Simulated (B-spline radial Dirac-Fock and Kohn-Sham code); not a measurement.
## X-ray scattering factor of Co¹³⁺

System: cobalt as Co¹³⁺ in the configuration 1s2 2s2 2p6 3s2 3p2.

Level of theory: Dirac-Fock orbitals of the configuration average with a finite nucleus; a radial atomic solver. f₀ is the Fourier transform of the spherical electron density, S the Waller-Hartree incoherent function, and s = sin θ/λ. The electron scattering factor follows from the Mott-Bethe formula f_e = 0.023934 Å⁻¹·(Z − f₀)/s².

| s (Å⁻¹) | f₀ | S | f_e (Å) |
| --- | --- | --- | --- |
| 0 | 14.000 | 0.000 | – |
| 0.08 | 13.881 | 0.159 | 49.061 |
| 0.09 | 13.850 | 0.201 | 38.857 |
| 0.12 | 13.735 | 0.352 | 22.048 |
| 0.14 | 13.642 | 0.473 | 16.312 |
| 0.18 | 13.418 | 0.759 | 10.033 |
| 0.22 | 13.150 | 1.094 | 6.849 |
| 0.27 | 12.760 | 1.561 | 4.675 |
| 0.33 | 12.233 | 2.162 | 3.246 |
| 0.41 | 11.468 | 2.972 | 2.211 |
| 0.51 | 10.486 | 3.911 | 1.520 |
| 0.63 | 9.379 | 4.867 | 1.063 |
| 0.78 | 8.206 | 5.821 | 0.739 |
| 0.96 | 7.123 | 6.756 | 0.516 |
| 1.19 | 6.089 | 7.798 | 0.353 |
| 1.47 | 5.053 | 8.915 | 0.243 |
| 1.82 | 3.913 | 10.063 | 0.167 |
| 2.24 | 2.832 | 11.066 | 0.115 |
| 2.77 | 1.979 | 11.866 | 0.078 |
| 3.43 | 1.468 | 12.452 | 0.052 |
| 4.23 | 1.197 | 12.905 | 0.035 |
| 5.23 | 0.995 | 13.297 | 0.023 |
| 6.46 | 0.782 | 13.608 | 0.015 |

f₀ starts at the number of electrons, 14, and has fallen to half at s ≈ 0.99 Å⁻¹. The sum of ⟨r²⟩ over the electrons is 2.547 bohr². For an ion f_e diverges as s goes to zero, because of the net charge.

Values without a named source are computed, but for edge energies of neutral atoms, which are taken from tables.
